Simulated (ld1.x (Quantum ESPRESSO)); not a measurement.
**Lu: PAW pseudisation with LDA (PZ), scalar-relativistic reference atom.**

Lu, PAW, made with ld1.x (Quantum ESPRESSO) 7.5 (LDA (PZ), scalar-relativistic). Core [Xe] 4f14, reference 5d1.5 6s1.5 6p0. Waves: 6s (bound): rcut 0.85, rcutus 1.10 bohr; 6s channel at 0.4 Ry: rcut 0.85, rcutus 1.10 bohr; 6p (bound, empty): rcut 4.15, rcutus 4.45 bohr; 6p channel at 3.15 Ry: rcut 4.15, rcutus 4.45 bohr; 5d (bound): rcut 3.25, rcutus 3.45 bohr; 5d channel at 0.25 Ry: rcut 3.25, rcutus 3.45 bohr. Local part: all-electron potential smoothed inside 1.25 bohr (lloc = -1). Core correction: Bessel-smoothed model core inside 0.90 bohr. Augmentation charge: PSQ, inside the norm-conserving radii.

Does this generation succeed?

No. ld1.x (Quantum ESPRESSO) 7.5 stopped with "run_pseudo: Errors in PS-KS equation": the pseudo-atom solver did not find the valence states with the expected number of nodes, which is the usual sign of a ghost state. The 6s radius of 1.10 bohr lies inside the outermost node of the all-electron wave at 1.42 bohr. Before that it printed "Warning: n=1, l=0 expected 0 nodes, found 1".

Run time: the run behind this lasted 0.96 s of wall time on one thread (processor not recorded).
